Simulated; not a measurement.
Two isomers of C2H10Si2: A = `[SiH3]CC[SiH3]`, B = `CC[SiH2][SiH3]`.

Isolated molecules relaxed with PBE0-D4/def2-TZVP; ΔE leaves out vibrations. CBS: MP2 limit from def2 TZ/QZ plus the TZ coupled-cluster correction, frozen cores. Functionals use def2-TZVPP. Each species was taken in one conformer, which may not be the lowest.

A:

Z-matrix (Å, degrees):
```
Si
C 1 1.878
H 1 1.489 2 109.9
H 1 1.489 2 111.4 3 120.5
H 1 1.489 2 109.9 3 -118.9
C 2 1.534 1 112.8 3 59.6
H 2 1.096 1 108.4 3 -63.1
H 2 1.096 1 108.4 3 -177.6
Si 6 1.878 2 112.8 1 -179.6
H 6 1.096 2 110.5 1 58.8
H 6 1.096 2 110.6 1 -58.0
H 9 1.489 6 109.9 2 59.4
H 9 1.489 6 109.9 2 -59.6
H 9 1.489 6 111.4 2 179.9
```

B:

```xyz
14

C     0.291   -1.387   -1.229
C     0.093    0.119   -1.367
Si   -0.826    0.897    0.080
Si    0.307    0.575    2.105
H    -0.664   -1.909   -1.131
H     0.886   -1.635   -0.346
H     0.806   -1.805   -2.098
H     1.059    0.625   -1.470
H    -0.468    0.348   -2.280
H    -2.187    0.297    0.197
H    -0.996    2.362   -0.143
H     1.682    1.144    2.026
H     0.429   -0.873    2.428
H    -0.412    1.242    3.225
```

Q: Which is lower in electronic energy at CCSD(T)/CBS, and by how much? (Best estimate.)

A: the program gave: B, by 2.3 kcal/mol.

Q: Give E(B) − E(A) in kcal/mol with PBE0-D4, B2PLYP, HF/def2-TZVPP, PBE-D4, ωB97M-V, r2SCAN-D4, CCSD/def2-TZVPP. (Best estimate.)

A: The calculation gave: PBE0-D4 -4.6, B2PLYP -2.1, HF/def2-TZVPP -0.9, PBE-D4 -5.2, ωB97M-V -1.4, r2SCAN-D4 -3.7, CCSD/def2-TZVPP -2.1. None reverses the order clearly.

Largest T1 diagnostic: 0.011.

Wall-clock times of runs on species here (14 atoms): PBE-D4/def2-TZVPP single point (2 runs), 2.5 to 3 s each; PBE0-D4/def2-TZVPP single point (2 runs), 2.9 to 3.5 s each; B97M-V/def2-TZVPP single point, 11 s; wB97M-V/def2-TZVPP single point (2 runs), 9.5 to 13 s each; CCSD(T)/def2-TZVPP single point (2 runs), 2 to 2.6 min each; PBE0-D4/def2-TZVP vibrational analysis, 3.1 min. They ran on 4 threads of AMD EPYC 7B13 or Arm Neoverse V1. The hosts were shared, so the times are rough. The program was a development build.
